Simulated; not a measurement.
Tb3+, 62 electrons, occupied as [Xe] 4f8 (the NIST ground configuration). Calculated with a radial shooting solver on a logarithmic mesh with Libxc functionals: Dirac Kohn-Sham, revPBE, spin-unpolarised, spherical densities, finite nucleus; open shells fill j = l - 1/2 first; Fermi nuclear charge, rms radius 5.06 fm.

Spin-orbit splittings of the eigenvalues, e(l+1/2) - e(l-1/2), with zeta = 2 splitting/(2l+1) and mean radii in bohr:

shell,occ.,splitting (eV),zeta (eV),<r> j=l-1/2,<r> j=l+1/2
2p,6,746.5,497.7,0.07590,0.08285
3p,6,154.1,102.7,0.2286,0.2418
3d,10,33.61,13.44,0.2141,0.2182
4p,6,34.39,22.92,0.5521,0.5820
4d,10,6.232,2.493,0.6157,0.6262
4f,8,0.8483,0.2424,0.8235,0.8350
5p,6,4.820,3.213,1.443,1.530
5d,0,0.4607,0.1843,2.124,2.162

Time and hardware: the run behind this needed 0.17 s of wall time on one thread (processor not recorded).
